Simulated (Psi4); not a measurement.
H8Al2N2, singlet, geometry from GFN2-xTB (such geometries of metal compounds can be far from the true shape).

Input for Psi4:
```
memory 2 GB

molecule mol {
0 1
Al    1.399493   -0.054265   -0.082748
Al   -1.401114    0.052967   -0.049454
N     0.053378    1.372656    0.069067
H     0.076608    2.174809   -0.560434
H     0.079746    1.767903    1.014101
H     2.233194   -0.072631    1.225117
H     2.028186   -0.092765   -1.492921
N    -0.051338   -1.371023    0.097289
H    -0.089804   -2.185373   -0.515584
H    -0.054429   -1.747634    1.050264
H    -2.202497    0.097205    1.277850
H    -2.064208    0.063927   -1.444270
}

set {
  basis 6-31g
  reference rhf
}

energy('ccsd(t)')
print_variables()
```

Task: Give the MP2 correlation energy at the level CCSD(T)/6-31G (Psi4).

Result: -0.3137 Eh

Task: What is the computed number of basis functions (CCSD(T)/6-31G)?

Result: 60

Task: Predict the total energy from CCSD(T)/6-31G.

Result: -597.7675 Eh

Task: What is the computed nuclear repulsion energy (CCSD(T)/6-31G)?

Result: 219.4091 Eh

Task: What is the computed coupled-cluster correlation energy (without the perturbative part) (CCSD(T)/6-31G)?

Result: -0.3528 Eh
